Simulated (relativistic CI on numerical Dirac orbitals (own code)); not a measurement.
**Slater and spin-orbit integrals, Cm²⁶⁺**

Computed by Dirac-Coulomb-Breit CI, separate exchange-only KLI orbitals for each configuration, QED by a radiative potential, unscaled Slater integrals (own radial code, finite nucleus).

Slater integrals F^k, G^k are unscaled and averaged over j, outside the closed core [Kr] 4d10 4f14; ζ comes from projecting the Hamiltonian with its Breit term on Σ l·s of the shell.

- 5s2 5p6 5d2: F^2(5d,5d) = 148990, F^4(5d,5d) = 103180, ζ(5d) = 47446 cm⁻¹; <r>(5d) = 0.7013, <r^2>(5d) = 0.5522 (bohr units).
- 5s2 5p6 5d 5f: ζ(5d) = 47629, F^2(5d,5f) = 139000, F^4(5d,5f) = 95031, G^1(5d,5f) = 172210, G^3(5d,5f) = 110590, G^5(5d,5f) = 80905, ζ(5f) = 7467.2 cm⁻¹; <r>(5d) = 0.7011, <r^2>(5d) = 0.5522, <r>(5f) = 0.7677, <r^2>(5f) = 0.6675 (bohr units).
- 5s2 5p5 5d3: ζ(5p) = 460810, F^2(5d,5d) = 149080, F^4(5d,5d) = 103240, F^2(5p,5d) = 154180, G^1(5p,5d) = 191210, G^3(5p,5d) = 122290, ζ(5d) = 47648 cm⁻¹; <r>(5p) = 0.6392, <r^2>(5p) = 0.4573, <r>(5d) = 0.7007, <r^2>(5d) = 0.5514 (bohr units).

**Question.** Give the Racah parameters of the d shell in 5s2 5p6 5d2.

**Answer.** B = F²/49 − 5F⁴/441 = 1871 cm⁻¹ and C = 35F⁴/441 = 8189 cm⁻¹.

Averages of the first 10 configurations, taken without configuration mixing, which lowers the lowest level and can move excited configurations by several eV; other configurations of the list can lie among them:

```csv
Configuration,Parity,States,Average energy above the lowest level (eV)
5s2 5p6 5d2,even,45,21.3
5s2 5p6 5d 5f,odd,140,172.5
5s2 5p5 5d3,odd,720,175.0
5s2 5p6 5d 6s,even,20,179.7
5s2 5p6 5d 5g,even,180,303.4
5s 5p6 5d3,even,240,313.9
5s2 5p5 5d2 5f,even,3780,324.8
5s2 5p6 5d 6p,odd,60,237.2
5s2 5p6 5f 6s,odd,28,332.2
5s2 5p5 5d2 5g,odd,4860,456.1
```

Cost: the calculation behind this needed 1.9 s (wall time) on one thread of Arm Neoverse V1. The host was shared with other jobs.
